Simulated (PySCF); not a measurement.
Magnetisability: `C=C(C=O)/C=N/CCC`, C₇H₁₁NO

Geometry:
| atom | x (Å) | y (Å) | z (Å) |
| --- | --- | --- | --- |
| C1 | 3.260 | -0.090 | -0.621 |
| C2 | 2.136 | -0.419 | 0.027 |
| C3 | 2.045 | -1.715 | 0.741 |
| O4 | 2.923 | -2.537 | 0.780 |
| C5 | 0.973 | 0.458 | 0.059 |
| N6 | -0.075 | 0.148 | 0.686 |
| C7 | -1.210 | 1.012 | 0.689 |
| C8 | -2.423 | 0.275 | 0.113 |
| C9 | -2.268 | 0.012 | -1.380 |
| H10 | 3.370 | 0.840 | -1.155 |
| H11 | 4.098 | -0.767 | -0.622 |
| H12 | 1.076 | -1.863 | 1.246 |
| H13 | 1.076 | 1.405 | -0.495 |
| H14 | -1.414 | 1.262 | 1.735 |
| H15 | -1.032 | 1.947 | 0.129 |
| H16 | -2.537 | -0.671 | 0.644 |
| H17 | -3.315 | 0.879 | 0.290 |
| H18 | -3.141 | -0.509 | -1.765 |
| H19 | -2.158 | 0.948 | -1.924 |
| H20 | -1.389 | -0.602 | -1.567 |

Computed, not measured: GIAO OLYP/MINI magnetisability, rotational g tensor and spin-rotation constants, non-relativistic, gas phase in PySCF. Geometry: GFN2-xTB.

How diamagnetic is it, and how anisotropic?

Isotropic -1308 × 10⁻³⁰ J/T², or -78.8 × 10⁻⁶ cm³/mol; principal values -1765, -1192, -967 × 10⁻³⁰ J/T², anisotropy 712 × 10⁻³⁰ J/T² (root of half the summed squared differences of the principal values). The susceptibility is in cgs units.

Split it along the inertial axes a, b, c into diamagnetic and paramagnetic parts about the centre of mass, with the quadrupole moment.


```tsv
axis	χ (10⁻⁶ cm³/mol)	diamagnetic (10⁻⁶ cm³/mol)	paramagnetic (10⁻⁶ cm³/mol)	summed x² of all electrons (Å²)	quadrupole Θ (D Å)
a	-61.6	-519.8	458.2	367.0	-2.42
b	-72.4	-1772.9	1700.5	71.6	+3.06
c	-102.4	-1861.0	1758.6	50.9	-0.64
```
Anisotropies 2χaa − χbb − χcc = +51.5 and 2χbb − χaa − χcc = +19.2 × 10⁻⁶ cm³/mol. Θ is traceless in Buckingham's convention.

And the rotational g tensor?


| axis | rotational constant (GHz) | g | nuclear part | electronic part |
| --- | --- | --- | --- | --- |
| a | 3.2077 | -0.0759 | 0.6146 | -0.6905 |
| b | 0.7327 | -0.0147 | 0.5706 | -0.5854 |
| c | 0.6944 | -0.0035 | 0.5702 | -0.5737 |

Asymmetric top; isotopes 12C, 1H, 14N, 16O; no vibrational averaging.

Cost: the PySCF run behind this (20 atoms in its input) took 12 s (wall time) on one thread of Arm Neoverse V2, with a peak memory of 0.44 GiB. The host was shared with other jobs, which can slow a run.
